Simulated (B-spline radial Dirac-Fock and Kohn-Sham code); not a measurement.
The computed values come from an atomic code on a B-spline grid: multi-electron Dirac-Fock with separately optimised hole states, Breit and Lamb-shift corrections added in first order. Correlation and solid-state effects are left out.

Question: An atom or ion in its tabulated ground configuration has these computed binding energies (the last is its least bound level). Which is it?

| level | binding energy (eV) |
| --- | --- |
| L1 | 16671.6 |
| M2 | 4351.9 |
| M3 | 3861.7 |
| M4 | 3380.1 |
| N3 | 1387.2 |
| N4 | 1174.3 |
| N6,7 | 877.9 |

Answer: Pb²⁶⁺: Z = 82 with 56 electrons, [Kr] 4d10 4f10.

Question: Identify the element and charge state from the binding energies below (tabulated ground configuration; the least bound level is included).

```tsv
level	binding energy (eV)
K	74273.0
L1	16632.3
L3	14746.1
M1	6640.1
M2,3	6223.1
```

Answer: W⁵⁹⁺: Z = 74 with 15 electrons, [Ne] 3s2 3p3. The hydrogen-like estimate √(E/Ry) = 73.9 for the K level lies 0.1 below Z (screening lowers it, relativity raises it); the outermost level, at 6223.1 eV, points to the charge.

Question: An atom or ion in its tabulated ground configuration has these computed binding energies (the last is its least bound level). Which is it?

```
level  binding energy (eV)
   1s             126657.4
   2s              27846.6
2p1/2              27033.6
2p3/2              22787.3
   3s              10301.2
3p1/2               9950.6
   3d               8265.1
```

Answer: Pu⁶⁸⁺: Z = 94 with 26 electrons, [Ar] 3d8. The hydrogen-like estimate √(E/Ry) = 96.5 for the K level lies 2.5 above Z (screening lowers it, relativity raises it); the outermost level, at 8265.1 eV, points to the charge.

Question: Identify the element and charge state from the binding energies below (tabulated ground configuration; the least bound level is included).

```tsv
level	binding energy (eV)
K	23478.9
L1	5167.5
L2,3	4909.3
```

Answer: Tc³⁵⁺: Z = 43 with 8 electrons, [He] 2s2 2p4. The hydrogen-like estimate √(E/Ry) = 41.5 for the K level lies 1.5 below Z (screening lowers it, relativity raises it); the outermost level, at 4909.3 eV, points to the charge.
